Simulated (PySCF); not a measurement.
All values below come from PBE-D3(BJ)/def2-TZVP // B3LYP-D3(BJ)/def2-TZVP (PySCF). Isolated molecules, 0 K electronic values unless said otherwise. One relaxed conformer stands for a flexible species; it need not be the lowest. Excitations are Tamm–Dancoff values on a coarser integration grid. The basis has no diffuse functions, so Rydberg states are missing or too high.

Reference species (SMILES): `C1C(C=CC1)=O` (neutral, multiplicity 1).

```json
{
  "T1 excitation (TDA)": "2.91 eV",
  "S1 excitation (TDA)": "3.32 eV",
  "S1–T1 gap (TDA)": "0.41 eV"
}
```

Changed species: `OC1=CC=CC1` (H–O–C–C torsion 180°).

### Question
Give the shifts of the T1 excitation (TDA), S1 excitation (TDA) and S1–T1 gap (TDA).

### Answer
the T1 excitation (TDA) is nearly the same; the S1 excitation (TDA) increases by 1.25 eV, to 4.57 eV; the S1–T1 gap (TDA) increases by 1.24 eV, to 1.65 eV.
